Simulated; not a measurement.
Species: Sg. Configuration: [Rn] 5f13.5 6d4 7s0.5 7p2 (fractional occupations, a model configuration).

All-electron calculation, scalar-relativistic Kohn-Sham, PBE, spin-polarised, spherical densities, point nucleus; open shells are filled with parallel spins first (spin-orbit coupling, left out, can overturn this in heavy ions). Program: a radial shooting solver on a logarithmic mesh with Libxc functionals.

Energy parts (hartree):
part                        energy
total                  -40533.4695
kinetic                 51908.5266
electron-nucleus      -106478.8524
Hartree                 14651.8811
exchange-correlation     -615.0249

Orbitals (lengths in bohr, moments of r in powers of bohr; <r^-3> diverges for s and p1/2; r(90%) holds 90 % of the orbital's charge):
[
 {"orbital": "1s up", "occ.": "1", "eigenvalue (hartree)": "-6120.315", "r(90%)": "0.0204", "<r^2>": "0.0001686", "<r^-3>": "-"},
 {"orbital": "1s down", "occ.": "1", "eigenvalue (hartree)": "-6120.314", "r(90%)": "0.0204", "<r^2>": "0.0001686", "<r^-3>": "-"},
 {"orbital": "2s up", "occ.": "1", "eigenvalue (hartree)": "-1213.434", "r(90%)": "0.0716", "<r^2>": "0.002473", "<r^-3>": "-"},
 {"orbital": "2s down", "occ.": "1", "eigenvalue (hartree)": "-1213.430", "r(90%)": "0.0716", "<r^2>": "0.002473", "<r^-3>": "-"},
 {"orbital": "2p up", "occ.": "3", "eigenvalue (hartree)": "-940.9805", "r(90%)": "0.0734", "<r^2>": "0.002455", "<r^-3>": "89420"},
 {"orbital": "2p down", "occ.": "3", "eigenvalue (hartree)": "-940.9770", "r(90%)": "0.0734", "<r^2>": "0.002455", "<r^-3>": "89420"},
 {"orbital": "3s up", "occ.": "1", "eigenvalue (hartree)": "-319.9664", "r(90%)": "0.174", "<r^2>": "0.01599", "<r^-3>": "-"},
 {"orbital": "3s down", "occ.": "1", "eigenvalue (hartree)": "-319.9615", "r(90%)": "0.174", "<r^2>": "0.01599", "<r^-3>": "-"},
 {"orbital": "3p up", "occ.": "3", "eigenvalue (hartree)": "-246.7490", "r(90%)": "0.189", "<r^2>": "0.01854", "<r^-3>": "22980"},
 {"orbital": "3p down", "occ.": "3", "eigenvalue (hartree)": "-246.7436", "r(90%)": "0.189", "<r^2>": "0.01854", "<r^-3>": "22980"},
 {"orbital": "3d up", "occ.": "5", "eigenvalue (hartree)": "-197.9474", "r(90%)": "0.179", "<r^2>": "0.01569", "<r^-3>": "2178"},
 {"orbital": "3d down", "occ.": "5", "eigenvalue (hartree)": "-197.9417", "r(90%)": "0.179", "<r^2>": "0.01569", "<r^-3>": "2178"},
 {"orbital": "4s up", "occ.": "1", "eigenvalue (hartree)": "-88.47890", "r(90%)": "0.361", "<r^2>": "0.07189", "<r^-3>": "-"},
 {"orbital": "4s down", "occ.": "1", "eigenvalue (hartree)": "-88.47349", "r(90%)": "0.361", "<r^2>": "0.07189", "<r^-3>": "-"},
 {"orbital": "4p up", "occ.": "3", "eigenvalue (hartree)": "-64.77795", "r(90%)": "0.403", "<r^2>": "0.08873", "<r^-3>": "6500"},
 {"orbital": "4p down", "occ.": "3", "eigenvalue (hartree)": "-64.77326", "r(90%)": "0.403", "<r^2>": "0.08873", "<r^-3>": "6500"},
 {"orbital": "4d up", "occ.": "5", "eigenvalue (hartree)": "-46.17977", "r(90%)": "0.425", "<r^2>": "0.09570", "<r^-3>": "576.1"},
 {"orbital": "4d down", "occ.": "5", "eigenvalue (hartree)": "-46.17429", "r(90%)": "0.425", "<r^2>": "0.09569", "<r^-3>": "576.1"},
 {"orbital": "4f up", "occ.": "7", "eigenvalue (hartree)": "-28.12395", "r(90%)": "0.421", "<r^2>": "0.08820", "<r^-3>": "134.5"},
 {"orbital": "4f down", "occ.": "7", "eigenvalue (hartree)": "-28.11732", "r(90%)": "0.421", "<r^2>": "0.08819", "<r^-3>": "134.5"},
 {"orbital": "5s up", "occ.": "1", "eigenvalue (hartree)": "-21.67641", "r(90%)": "0.710", "<r^2>": "0.2846", "<r^-3>": "-"},
 {"orbital": "5s down", "occ.": "1", "eigenvalue (hartree)": "-21.65900", "r(90%)": "0.710", "<r^2>": "0.2845", "<r^-3>": "-"},
 {"orbital": "5p up", "occ.": "3", "eigenvalue (hartree)": "-13.94747", "r(90%)": "0.821", "<r^2>": "0.3763", "<r^-3>": "1768"},
 {"orbital": "5p down", "occ.": "3", "eigenvalue (hartree)": "-13.92866", "r(90%)": "0.821", "<r^2>": "0.3763", "<r^-3>": "1768"},
 {"orbital": "5d up", "occ.": "5", "eigenvalue (hartree)": "-7.37251", "r(90%)": "0.955", "<r^2>": "0.4951", "<r^-3>": "134.9"},
 {"orbital": "5d down", "occ.": "5", "eigenvalue (hartree)": "-7.35249", "r(90%)": "0.955", "<r^2>": "0.4945", "<r^-3>": "134.9"},
 {"orbital": "5f up", "occ.": "7", "eigenvalue (hartree)": "-1.34828", "r(90%)": "1.32", "<r^2>": "0.8697", "<r^-3>": "19.97"},
 {"orbital": "5f down", "occ.": "6.5", "eigenvalue (hartree)": "-1.31710", "r(90%)": "1.31", "<r^2>": "0.8536", "<r^-3>": "20.18"},
 {"orbital": "6s up", "occ.": "1", "eigenvalue (hartree)": "-3.59334", "r(90%)": "1.52", "<r^2>": "1.288", "<r^-3>": "-"},
 {"orbital": "6s down", "occ.": "1", "eigenvalue (hartree)": "-3.54758", "r(90%)": "1.51", "<r^2>": "1.274", "<r^-3>": "-"},
 {"orbital": "6p up", "occ.": "3", "eigenvalue (hartree)": "-1.70643", "r(90%)": "1.96", "<r^2>": "2.079", "<r^-3>": "297.8"},
 {"orbital": "6p down", "occ.": "3", "eigenvalue (hartree)": "-1.62924", "r(90%)": "1.93", "<r^2>": "2.037", "<r^-3>": "307.4"},
 {"orbital": "6d up", "occ.": "4", "eigenvalue (hartree)": "-0.31070", "r(90%)": "3.26", "<r^2>": "5.284", "<r^-3>": "10.66"},
 {"orbital": "6d down", "occ.": "0", "eigenvalue (hartree)": "-0.19691", "r(90%)": "3.19", "<r^2>": "5.068", "<r^-3>": "11.31"},
 {"orbital": "7s up", "occ.": "0.5", "eigenvalue (hartree)": "-0.39050", "r(90%)": "4.01", "<r^2>": "8.628", "<r^-3>": "-"},
 {"orbital": "7s down", "occ.": "0", "eigenvalue (hartree)": "-0.26911", "r(90%)": "3.92", "<r^2>": "8.355", "<r^-3>": "-"},
 {"orbital": "7p up", "occ.": "2", "eigenvalue (hartree)": "-0.11920", "r(90%)": "6.20", "<r^2>": "19.81", "<r^-3>": "24.49"}
]

The highest occupied level is 7p up at -3.244 eV. The configuration is held as typed, so some empty levels lie below it. Spin moment in Bohr magnetons: 7.

Run time: the run behind this took 0.42 s on one thread (processor not recorded).
